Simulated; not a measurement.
Es8+, configuration [Rn] 5f5 (the NIST ground configuration). All-electron calculation, non-relativistic Kohn-Sham, PBE, spin-polarised, spherical densities, point nucleus; open shells are filled with parallel spins first (spin-orbit coupling, left out, can overturn this in heavy ions); relativity is left out, which matters for an element this heavy. Program: a radial shooting solver on a logarithmic mesh with Libxc functionals.

Unscreened Slater integrals over Kohn-Sham orbitals (eV). They are taken over the spin-up orbitals.

integral    value
F0(6p,6p)  17.017
F2(6p,6p)  9.4304
F0(6p,5f)  19.832
F2(6p,5f)  8.0742
G2(6p,5f)  3.5697
G4(6p,5f)  2.9563
F0(6p,6s)  17.561
G1(6p,6s)  12.267
F0(6p,5d)  20.539
F2(6p,5d)  7.0669
G1(6p,5d)  1.8112
G3(6p,5d)  1.8580
F0(5f,5f)  27.442
F2(5f,5f)  14.160
F4(5f,5f)  9.4698
F6(5f,5f)  7.0434
F0(5f,6s)  20.865
G3(5f,6s)  3.9301
F0(5f,5d)  29.799
F2(5f,5d)  15.236
F4(5f,5d)  10.193
G1(5f,5d)  18.856
G3(5f,5d)  11.880
G5(5f,5d)  8.5674
F0(6s,6s)  18.184
F0(6s,5d)  21.690
G2(6s,5d)  2.3377
F0(5d,5d)  32.955
F2(5d,5d)  17.536
F4(5d,5d)  12.030

Derived for the open shells (J is the average intra-shell exchange parameter used in DFT+U). 5f: F4/F2 = 0.669, F6/F2 = 0.497, J = (286 F2 + 195 F4 + 250 F6)/6435 = 1.190 eV.

Timing: the run behind this took 0.33 s of wall time on one thread (processor not recorded).
